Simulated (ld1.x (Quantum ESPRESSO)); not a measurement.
## Reading a pseudo-wave (At)

Columns: radius, all-electron u(r) and pseudo u(r) of the 5d shell (level -39.62 eV) of astatine in the configuration [Xe] 4f14 5d10 6s2 6p5; PBE, scalar-relativistic, TM semilocal scheme, ld1.x (Quantum ESPRESSO) 7.5.

```
r (bohr)  all-electron  pseudo
   0.100        0.3862  0.0056
   0.200       -0.1829  0.0428
   0.300       -0.5629  0.1330
   0.400       -0.3806  0.2802
   0.500        0.0461  0.4694
   0.600        0.4684  0.6712
   0.700        0.7850  0.8520
   0.800        0.9783  0.9848
   0.900        1.0664  1.0564
   1.000        1.0765  1.0679
   1.100        1.0355  1.0315
   1.200        0.9639  0.9628
   1.300        0.8769  0.8767
   1.400        0.7845  0.7845
   1.500        0.6933  0.6933
   1.600        0.6071  0.6071
   1.700        0.5278  0.5278
   1.800        0.4564  0.4564
   1.900        0.3928  0.3928
   2.000        0.3370  0.3370
   2.100        0.2882  0.2882
   2.200        0.2459  0.2459
   2.300        0.2094  0.2094
   2.400        0.1781  0.1781
   2.500        0.1512  0.1512
   2.600        0.1282  0.1282
```

**Question.** How many radial nodes do the two functions have?

**Answer.** The all-electron 5d function has n − l − 1 = 2; the pseudo-wave has 0, since the states of the same l below it are removed with the core.

**Question.** At about which radius was the pseudo-wave matched?

**Answer.** 1.50 bohr. The columns agree to 0.0005 from 1.30 bohr on; several derivatives are matched, so the curves merge somewhat inside the radius.

**Question.** Is the pseudo-wave norm-conserving?

**Answer.** Yes: the TM semilocal scheme keeps the norm inside the radius equal to the all-electron one, which fixes the energy derivative of the logarithmic derivative at the level.

Time and hardware: the calculation behind this took 1.8 s (wall time) on one thread (processor not recorded).
